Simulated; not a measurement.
Charge is removed step by step from the 6p3/2 level of the fermium ion Fm+, starting from [Hg] 5f12 6p(1/2: 2, 3/2: 4) 7s1. Level of theory: Dirac Kohn-Sham, LDA (Slater exchange, Perdew-Wang correlation), spin-unpolarised, spherical densities, point nucleus; open shells fill j = l - 1/2 first (a radial shooting solver on a logarithmic mesh with Libxc functionals). At the starting occupation the eigenvalue is -28.781 eV. Estimate the energy to remove one whole electron from this level, the eigenvalue at the end, and how far E(n) bends from a straight line.

Answer. Delta-SCF 34.403 eV; final eigenvalue -40.185 eV; the deviation from the straight line is -1.426 eV at 0.5 electron removed, the largest on the grid computed. Slater's transition state (half an electron removed) gives 34.363 eV. Integrating minus the eigenvalue over the occupation (Janak's theorem) gives 34.403 eV. The mean slope of the eigenvalue, de/dn, is 11.4 eV per electron.

Run times: 11 timed runs behind this took 0.22 to 0.24 s of wall time each (median 0.23 s), on one thread (processor not recorded).
